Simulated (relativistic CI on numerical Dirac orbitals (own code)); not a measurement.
**Db⁴⁺ (6d) in a crystal field**

Calculated by Dirac-Coulomb-Breit CI, orbitals from a KLI potential per configuration, model QED, one configuration in a parametric crystal field, unscaled Slater integrals (own radial code).

Field parameters in Wybourne normalisation: Oh B⁴₀ = 21Dq, B⁴₄ = √(5/14) B⁴₀. The field is a parameter set, without covalency.

S is read from ⟨S²⟩ = S(S + 1).

Levels (cm⁻¹, degeneracy): 0 (4), 7500 (2), 32428 (4).

Task: Which field gives this pattern?
A. Oh, 10Dq = 30750 cm⁻¹
B. Oh, 10Dq = 28900 cm⁻¹
C. Oh, 10Dq = 28400 cm⁻¹

Result: C. Oh, 10Dq = 28400 cm⁻¹, ground level with S = 0.50.
